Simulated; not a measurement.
Results of a calculation; reference values are marked as such.
All-electron atom: Hs1.5+ in [Rn] 5f14 6d3.5 7s2 7p1 (fractional occupations, a model configuration).

Level of theory: scalar-relativistic Kohn-Sham, BLYP, spin-unpolarised, spherical densities, point nucleus (a radial shooting solver on a logarithmic mesh with Libxc functionals).

Energy parts (hartree):
total: -42625.6403
kinetic: 55477.7992
electron-nucleus: -112729.4268
Hartree: 15264.5722
exchange-correlation: -638.5849

Orbitals (lengths in bohr, moments of r in powers of bohr):
| orbital | occ. | eigenvalue (hartree) | <r> | <r^2> |
|---|---|---|---|---|
| 1s | 2 | -6438.277 | 0.01044 | 0.0001580 |
| 2s | 2 | -1288.161 | 0.04386 | 0.002312 |
| 2p | 6 | -986.5352 | 0.04359 | 0.002341 |
| 3s | 2 | -341.8420 | 0.1142 | 0.01500 |
| 3p | 6 | -261.0703 | 0.1232 | 0.01764 |
| 3d | 10 | -209.3906 | 0.1133 | 0.01498 |
| 4s | 2 | -95.90597 | 0.2441 | 0.06729 |
| 4p | 6 | -69.79529 | 0.2720 | 0.08399 |
| 4d | 10 | -50.11131 | 0.2808 | 0.09058 |
| 4f | 14 | -31.27227 | 0.2679 | 0.08289 |
| 5s | 2 | -24.32178 | 0.4859 | 0.2639 |
| 5p | 6 | -15.75353 | 0.5601 | 0.3520 |
| 5d | 10 | -8.72820 | 0.6369 | 0.4597 |
| 6s | 2 | -4.59392 | 1.019 | 1.157 |
| 6p | 6 | -2.42492 | 1.280 | 1.834 |
| 5f | 14 | -2.28738 | 0.7996 | 0.7505 |
| 7s | 2 | -0.81321 | 2.459 | 6.753 |
| 6d | 3.5 | -0.80213 | 1.849 | 3.922 |
| 7p | 1 | -0.43910 | 3.405 | 13.00 |

The highest occupied level is 7p at -11.949 eV. Summed over all electrons, <r^2> = 74.30 bohr^2, which gives a Langevin (diamagnetic) susceptibility term of -58.8 x 10^-6 cm^3/mol. The density falls to 0.001 e/bohr^3 at r = 4.52 bohr.

Time and hardware: the run behind this took 0.21 s of wall time on one thread (processor not recorded).
